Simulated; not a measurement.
The numbers below are computed, except where a source is named.
Species: the magnesium ion Mg3+. Configuration: [He] 2s2 2p5 (the NIST ground configuration).

Level of theory: Dirac Kohn-Sham, PBEsol, spin-unpolarised, spherical densities, finite nucleus; open shells are shared between the two j in proportion to 2j + 1; Fermi nuclear charge, rms radius 3.057 fm (a radial shooting solver on a logarithmic mesh with Libxc functionals).

Energy parts (hartree):
| part | energy |
|---|---|
| total | -196.02668 |
| kinetic | 196.33312 |
| electron-nucleus | -454.54349 |
| Hartree | 76.74232 |
| exchange-correlation | -14.55863 |

Orbitals (lengths in bohr, moments of r in powers of bohr; r(max) is where P^2 peaks):
orbital     occ.  eigenvalue (hartree)    <r^2>   r(max)  small-component weight
1s1/2          2             -48.28816  0.02304  0.08518                1.79e-03
2s1/2          2              -4.72910   0.5397   0.5383                2.48e-04
2p1/2    1.66667              -3.53751   0.5166   0.4632                2.29e-04
2p3/2    3.33333              -3.52565   0.5195   0.4646                2.28e-04

The highest occupied level is 2p3/2 at -95.938 eV. The electron density at the nucleus is 1158 e/bohr^3. For comparison, the ionisation energy in NIST's Atomic Spectra Database is 109.27 eV (semi-empirical). In exact Kohn-Sham theory the highest level is minus the ionisation energy, but local and semilocal functionals leave it too shallow, through self-interaction and a potential that decays too fast; potentials with the right tail come closer.

Beside tabulated values, note that spin-unpolarised runs miss the spin-polarisation part of the exchange energy of open shells.

Cost: the calculation behind this took 0.07 s of wall time on one thread (processor not recorded).
